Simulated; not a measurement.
Reactions of `CC(=O)O[AsH2]`.

Program: an electronic-structure code. Geometries: PBE0-D4/def2-TZVP. ΔE: electronic, gas phase. CCSD(T)/CBS is the MP2 limit (def2-TZVPP, def2-QZVPP) plus CCSD(T) − MP2 in def2-TZVPP, frozen cores. This one scheme is used for every species, atoms too. For atomizations the MP2-based limit and the directly extrapolated one differ by several kJ/mol either way, and by 10 to 25 for some Ge, Se and Sn compounds, so smaller differences from it don't rank the levels. Functionals use def2-TZVPP. Open shells (•) are unrestricted, without spin–orbit coupling. Spin–orbit coupling would lower the free atoms: a little for C, O. Elements past krypton have def2 core potentials. Bonds to As, Ge, In, Se are less sure, by a few kJ/mol each and by 10 to 20 or more in all where they break to atoms, as the def2 sets lack core-valence functions. Scalar relativity is left out up to krypton. One conformer a species, not always the lowest.

```tsv
reaction	B2PLYP (eV)	HF/CBS(def2) (eV)	CCSD(T)/CBS(def2) (eV)
`CC(=O)O[AsH2]` + `CCCCN` → `CCCCNC(C)=O` + `O[AsH2]`	-0.12	-0.15	-0.13
`CC(=O)O[AsH2]` → As• + 2 C• + 5 H• + 2 O•	38.84	26.64	39.14
`CC(=O)O[AsH2]` + `N=CO` → `O/C=N/[AsH2]` + `CC(=O)O`	0.10	0.08	0.09
`CC(=O)O[AsH2]` + `N[SiH3]` → `[SiH3]N[AsH2]` + `CC(=O)O`	0.08	0.00	0.04
`CC(=O)O[AsH2]` + `C[CH](C)[InH2]` → `[AsH2][InH2]` + `CC(=O)OC(C)C`	-0.87	-1.07	-0.87
`CC(=O)O[AsH2]` + `S[S][GeH3]` → `[GeH3][S]S[AsH2]` + `CC(=O)O`	-0.47	-0.40	-0.52
`CC(=O)O[AsH2]` + `COCC[SiH3]` → `[SiH3][AsH2]` + `COCCOC(C)=O`	0.25	0.17	0.18
`CC(=O)O[AsH2]` + `C[SeH]` → `C[Se][AsH2]` + `CC(=O)O`	-0.59	-0.61	-0.64
`CC(=O)O[AsH2]` + `C[SiH2][SiH2]C` → `C[SiH2][SiH2][AsH2]` + `COC(C)=O`	0.25	0.20	0.19
`CC(=O)O[AsH2]` + `Cl[SiH2][SiH]1CO1` → `[AsH2][SiH]1CO1` + `CC(=O)O[SiH2]Cl`	-1.51	-1.62	-1.58
```

Largest T1 diagnostic: 0.015, for `CC(=O)O[AsH2]`.

Wall-clock times of runs on species here (5 to 21 atoms): PBE0-D4/def2-TZVPP single point (25 runs), 0.6 to 11 s each on 2 to 4 threads, plus one NVIDIA H100 GPU for 3 of the runs; CCSD(T)/def2-QZVPP single point (2 runs), 49 s to 9.2 min each on 2 to 4 threads. They ran on various AMD EPYC, Arm Neoverse and Intel Xeon processors (where recorded). Some hosts and some GPUs were shared, and the program was a development build.
